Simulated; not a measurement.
`C=C[CH2][AlH][F]` + `[NH2][Zn][O]CF` → `[NH2][Zn][AlH][F]` + `C=CCOCF`  (formal exchange of groups at the Al–C bond)

Calculated with an electronic-structure code (gas phase, PBE0-D4/def2-TZVP geometries, no zero-point term in ΔE). CCSD(T)/CBS is the MP2 limit (def2-TZVPP, def2-QZVPP) plus CCSD(T) − MP2 in def2-TZVPP, frozen cores. DFT in def2-TZVPP. B3LYP here is the variant with VWN-RPA as its local correlation; programs differ in this. Scalar relativity is left out up to krypton. Each species was taken in one conformer, which may not be the lowest.

CCSD(T)/CBS gives +24.4 kcal/mol.

**Question.** Another level gave +27.9 kcal/mol. Which?
A. MP2/def2-TZVPP
B. B3LYP/def2-TZVPP
C. PBE0-D4/def2-TZVPP
D. SCS-MP2/def2-TZVPP

**Answer.** A. MP2/def2-TZVPP 27.9, SCS-MP2/def2-TZVPP 25.0, PBE0-D4 23.0, B3LYP 19.5 kcal/mol.

Largest T1 diagnostic among the species: 0.016.

From PBE to PBE0 (25 % exact exchange), in def2-TZVPP and without D4, ΔE moves by +0.8 kcal/mol. The D4 term adds +1.5 kcal/mol with B3LYP and +0.7 kcal/mol with PBE0; it sums over pairs of atoms, weighted by their polarisabilities, and B3LYP, whose exchange is more repulsive, gets the larger term. In def2-TZVPP, CCSD(T) changes the Hartree–Fock value by +6.6 kcal/mol (the triples alone add +1.1 kcal/mol) and MP2 by +10.6 kcal/mol.

CCSD(T)/CBS has its own doubt, a few kJ/mol, so smaller differences from it don't rank the levels.

Wall times of runs on species here (7 to 13 atoms): PBE0-D4/def2-TZVPP single point (4 runs), 1.1 to 5.5 s each on 2 to 4 threads; CCSD(T)/def2-TZVPP single point (2 runs), 33 s to 7.5 min each on 4 threads. They ran on various AMD EPYC and Arm Neoverse processors. The hosts were shared, and the program was a development build.
